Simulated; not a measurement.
Ideal-gas functions of `[NH2][GeH]1[O][SiH2]1` at 600 K and 1 bar, from a frequency run at PBE0-D4/def2-TZVP.

Molar mass 135.74 g/mol, point group C1 (symmetry number 1), electronic degeneracy 1, moments of inertia 54.144, 207.443, 211.772 u Å². Harmonic wavenumbers (cm⁻¹, unscaled): 134, 176, 217, 333, 403, 423, 450, 611, 654, 693, 728, 789, 898, 916, 982, 1573, 2153, 2209, 2219, 3599, 3705.

Use S(trans) = R[1.5 ln M + 2.5 ln T − 1.1517]; rotational temperatures θ = 24.2544 K / I; S(rot) = R[ln(√π/σ · √(T³/θAθBθC)) + 1.5]; for each mode x = 1.438777 ν̃/T, S = R[x/(eˣ − 1) − ln(1 − e⁻ˣ)] and H = RT x/(eˣ − 1); 1 cm⁻¹ = 0.0119627 kJ/mol; R = 8.31446 J/(mol·K).

Question: By hand: the entropy, in J/(mol·K).

Answer: Translation 184.6. Rotation: θ = 0.448, 0.1169, 0.1145 K, giving 118.3. Vibration, mode by mode: 17.79, 15.55, 13.84, 10.40, 8.91, 8.54, 8.07, 5.84, 5.38, 4.99, 4.66, 4.15, 3.38, 3.26, 2.88, 0.93, 0.29, 0.26, 0.26, 0.01, 0.01, in all 119.4. Electronic 0.0. Sum 422.3 J/(mol·K).

Question: By hand: H − E and G − E in kJ/mol, counted from the electronic energy.

Answer: Zero-point energy ½ × 23865 × 0.0119627 = 142.7; thermal vibration 38.5; translation, rotation and pV give 4 RT = 20.0. H − E = 201.2 kJ/mol, and G − E = 201.2 − 600 × 422.3/1000 = -52.2 kJ/mol.

Vibration gives 28 % of the entropy, 17.8 J/(mol·K) of it from the mode under 150 cm⁻¹: soft modes count most, and the harmonic formula is weakest for them. The sum counts one conformer and one mirror image; others add a mixing term.

Wall times of runs on this molecule (9 atoms): PBE0-D4/def2-TZVP relaxation, 40 s; PBE0-D4/def2-TZVP vibrational analysis, 1.7 min. They ran on 4 threads of Arm Neoverse N1 (where recorded). Some hosts were shared, and the program was a development build.
